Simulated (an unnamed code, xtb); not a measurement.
## CH5AlS2: 6 structures ranked

6 gas-phase structures of CH5AlS2, found in a search over its isomers (lower ones may exist). Each was relaxed with GFN2-xTB; where two conformers were screened, the lower at r2SCAN-D4/def2-SVP is listed:

A. a singlet given by its coordinates
B. `C1[S][AlH2-][SH+]1`, a singlet
C. `[CH3][Al]([SH])[SH]`, a singlet
D. `C[S@+]1[AlH2-][S]1`, a singlet
E. a singlet given by its coordinates
F. `C[S][AlH][SH]`, a singlet

E (Å):

```json
{"atom": "C", "x (Å)": "1.3295", "y (Å)": "1.2596", "z (Å)": "3.1248"}
{"atom": "Al", "x (Å)": "0.3538", "y (Å)": "-0.2144", "z (Å)": "2.2392"}
{"atom": "S", "x (Å)": "-1.1952", "y (Å)": "0.7122", "z (Å)": "0.5307"}
{"atom": "S", "x (Å)": "0.5230", "y (Å)": "-0.3746", "z (Å)": "0.0008"}
{"atom": "H", "x (Å)": "1.2200", "y (Å)": "1.2433", "z (Å)": "4.2116"}
{"atom": "H", "x (Å)": "2.4053", "y (Å)": "1.1932", "z (Å)": "2.9142"}
{"atom": "H", "x (Å)": "1.0147", "y (Å)": "2.2543", "z (Å)": "2.7819"}
{"atom": "H", "x (Å)": "-0.5501", "y (Å)": "-1.3571", "z (Å)": "2.7308"}
{"atom": "H", "x (Å)": "-2.0944", "y (Å)": "-0.2826", "z (Å)": "0.4831"}
```

Close contacts (Å): C1–Al2 1.98, Al2–S3 2.49, Al2–S4 2.25, S3–S4 2.10, C1–H5 1.09, C1–H6 1.10, C1–H7 1.10, Al2–H8 1.54, S3–H9 1.34.

A (Å):

```yaml
atoms:
  - { symbol: C, position_ang: [1.0356, 1.7006, 2.1841] }
  - { symbol: Al, position_ang: [-1.1185, -0.9009, 1.8127] }
  - { symbol: S, position_ang: [1.2796, 0.0468, 1.4649] }
  - { symbol: S, position_ang: [-1.8264, 0.0454, 3.5045] }
  - { symbol: H, position_ang: [0.7830, 2.3622, 1.3618] }
  - { symbol: H, position_ang: [0.2168, 1.6649, 2.9033] }
  - { symbol: H, position_ang: [1.9632, 2.0193, 2.6470] }
  - { symbol: H, position_ang: [1.6239, -0.5596, 2.6039] }
  - { symbol: H, position_ang: [-0.9086, -1.7925, 0.5653] }
```

Close contacts (Å): C1–S3 1.82, Al2–S3 2.60, Al2–S4 2.06, C1–H5 1.09, C1–H6 1.09, C1–H7 1.08, Al2–H9 1.55, S3–H8 1.34.

Make a reasoned guess at their ranking by r2SCAN-D4/def2-SVP single-point energy.

Calculated order at r2SCAN-D4/def2-SVP: C (0.0), F (16.5), E (39.3), D (45.9), A (47.9), B (53.8) kcal/mol.

Energies above the lowest of each column, in kcal/mol; the last columns are at BLYP-D3(BJ)/def2-SVP geometries and were run for some of them only (a dash: not run or not comparable):

```json
{"structure": "C", "GFN2-xTB": "1.9", "HF/STO-3G": "0.0", "r2SCAN-D4/def2-SVP": "0.0", "BLYP-D3(BJ)/def2-SVP": "0.0", "CCSD(T)/def2-SVP + ΔMP2/def2-TZVPP": "0.0"}
{"structure": "F", "GFN2-xTB": "0.0", "HF/STO-3G": "12.4", "r2SCAN-D4/def2-SVP": "16.5", "BLYP-D3(BJ)/def2-SVP": "13.9", "CCSD(T)/def2-SVP + ΔMP2/def2-TZVPP": "15.5"}
{"structure": "E", "GFN2-xTB": "15.4", "HF/STO-3G": "30.2", "r2SCAN-D4/def2-SVP": "39.3", "BLYP-D3(BJ)/def2-SVP": "–", "CCSD(T)/def2-SVP + ΔMP2/def2-TZVPP": "–"}
{"structure": "D", "GFN2-xTB": "4.4", "HF/STO-3G": "36.0", "r2SCAN-D4/def2-SVP": "45.9", "BLYP-D3(BJ)/def2-SVP": "–", "CCSD(T)/def2-SVP + ΔMP2/def2-TZVPP": "–"}
{"structure": "A", "GFN2-xTB": "20.2", "HF/STO-3G": "88.6", "r2SCAN-D4/def2-SVP": "47.9", "BLYP-D3(BJ)/def2-SVP": "–", "CCSD(T)/def2-SVP + ΔMP2/def2-TZVPP": "–"}
{"structure": "B", "GFN2-xTB": "14.7", "HF/STO-3G": "37.7", "r2SCAN-D4/def2-SVP": "53.8", "BLYP-D3(BJ)/def2-SVP": "–", "CCSD(T)/def2-SVP + ΔMP2/def2-TZVPP": "–"}
```

CCSD(T)/def2-SVP + ΔMP2/def2-TZVPP puts C lowest of those it was run on; GFN2-xTB picks F. Flexible structures stand in one conformer each, not always the lowest. Frequencies (BLYP-D3(BJ)/def2-SVP) were run for C, F alone. ΔMP2 is the change of the MP2 energy from the smaller to the larger basis.

Over these structures GFN2-xTB departs from r2SCAN-D4/def2-SVP by 11.6 kcal/mol on average once a common shift is removed. The r2SCAN-D4/def2-SVP energy: about 6.2 s on a shared host (unnamed code, xtb 6.7.1).
